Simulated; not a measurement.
`NC(N)(N)[SiH3]`, relaxed with RKS PBE-D4/def2-SVP from a rough embedded geometry. The force threshold is 0.03 eV/Å; the program also tests the step.

The species carries charge 0 and has multiplicity 1.

Start:

```xyz
14

N     1.507    0.105    0.348
C     0.211   -0.188    0.051
N    -0.100   -1.138    1.041
N     0.211   -0.972   -1.179
Si   -0.887    1.346   -0.011
H     1.978   -0.864    0.464
H     1.986    0.412   -0.506
H     0.055   -0.767    1.935
H    -1.136   -1.367    1.076
H    -0.593   -1.472   -1.244
H     0.361   -0.326   -1.939
H    -0.931    2.038    1.323
H    -2.232    0.927   -0.308
H    -0.428    2.266   -1.050
```

```json
{"step": "1", "energy (eV)": "-13512.2853", "largest force (eV/Å)": "4.931", "largest move (Å)": "0.000"}
{"step": "2", "energy (eV)": "-13513.1232", "largest force (eV/Å)": "1.459", "largest move (Å)": "0.154"}
{"step": "3 (rejected)", "energy (eV)": "-13513.0723", "largest force (eV/Å)": "1.616", "largest move (Å)": "0.200"}
{"step": "4", "energy (eV)": "-13513.2347", "largest force (eV/Å)": "0.302", "largest move (Å)": "0.099"}
{"step": "5", "energy (eV)": "-13513.2423", "largest force (eV/Å)": "0.087", "largest move (Å)": "0.066"}
{"step": "6 (rejected)", "energy (eV)": "-13513.2422", "largest force (eV/Å)": "0.077", "largest move (Å)": "0.112"}
{"step": "7", "energy (eV)": "-13513.2427", "largest force (eV/Å)": "0.101", "largest move (Å)": "0.056"}
{"step": "8", "energy (eV)": "-13513.2450", "largest force (eV/Å)": "0.021", "largest move (Å)": "0.021"}
```

End:

```xyz
14

N     1.613    0.080    0.387
C     0.250   -0.293    0.051
N    -0.204   -1.196    1.113
N     0.176   -1.053   -1.216
Si   -0.828    1.324    0.001
H     2.182   -0.782    0.339
H     1.994    0.715   -0.327
H    -0.023   -0.751    2.021
H    -1.216   -1.370    1.053
H    -0.742   -1.506   -1.321
H     0.266   -0.409   -2.014
H    -0.855    2.058    1.317
H    -2.241    0.902   -0.326
H    -0.371    2.281   -1.077
```

Hardware: 4 threads of an Intel Xeon Platinum 8259CL on a shared host. Wall time 18 s, peak host memory 0.18 GiB.
